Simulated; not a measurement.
Valence configurations of Es III (all share [Rn]). Method: scalar-relativistic Kohn-Sham, r2SCAN, spin-polarised, spherical densities, finite nucleus; open shells are filled with parallel spins first (spin-orbit coupling, left out, can overturn this in heavy ions); meta-GGA in the generalised Kohn-Sham scheme; Fermi nuclear charge, rms radius 5.85 fm (estimated from 0.836 A^(1/3) + 0.57 fm); computed with a radial shooting solver on a logarithmic mesh with Libxc functionals. Energies are relative to 5f11; eigenvalues in eV for spin up.

valence,E (eV),moment (Bohr magnetons),e(5f),e(6d),e(7p),e(7s)
5f11,0.000,3,-19.951,-,-,-
5f10.5 7s0.5,1.705,4,-23.206,-,-,-16.470
5f10 7s1,4.012,5,-26.540,-,-,-17.904
5f10 6d1,5.737,5,-24.809,-14.842,-,-
5f9.5 6d1 7s0.5,8.617,6,-28.182,-16.393,-,-17.764
5f10 7p1,10.081,5,-28.147,-,-12.535,-
5f9 6d2,13.287,7,-29.742,-16.671,-,-
5f9 7p2,24.996,7,-36.582,-,-14.586,-
5f8 6d1 7p2,37.297,9,-41.877,-22.840,-15.069,-
5f8 7s1 7p2,37.743,9,-43.810,-,-15.738,-23.478

NIST lists [Rn] 5f11 as the ground configuration; this level of theory agrees among the configurations tried. The energies are those of spherical high-spin densities, not of single terms.

Cost: 10 timed runs behind this took 0.28 to 0.35 s of wall time each (median 0.32 s), on one thread (processor not recorded).
